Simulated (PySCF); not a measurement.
Constitutional and geometric isomers with formula C2H10Si2. All species are isolated molecules in the gas phase. One relaxed conformer stands for each flexible species; it need not be the lowest. Strings in code marks are SMILES.

The four lowest singlet excitations (Tamm–Dancoff). Method: PBE-D3(BJ)/def2-TZVP // TPSSh-D3(BJ)/def2-TZVP in PySCF. Excitations are Tamm–Dancoff values on a coarser integration grid. The basis has no diffuse functions, so Rydberg states are missing or too high.

```tsv
state	energy (eV)	wavelength (nm)	oscillator strength
S1	6.58	188	0.000
S2	7.11	174	0.243
S3	7.40	168	0.000
S4	7.54	165	0.000
```

Q: Which member gives these states?
A) `CC[SiH2][SiH3]` (C–C–Si–Si torsion 60°)
B) `C[SiH2]C[SiH3]` (C–Si–C–Si torsion 59°)
C) `[SiH3]CC[SiH3]` (Si–C–C–Si torsion 180°)
D) `C[SiH2][SiH2]C` (C–Si–Si–C torsion 180°)

A: C, `[SiH3]CC[SiH3]` (Si–C–C–Si torsion 180°)
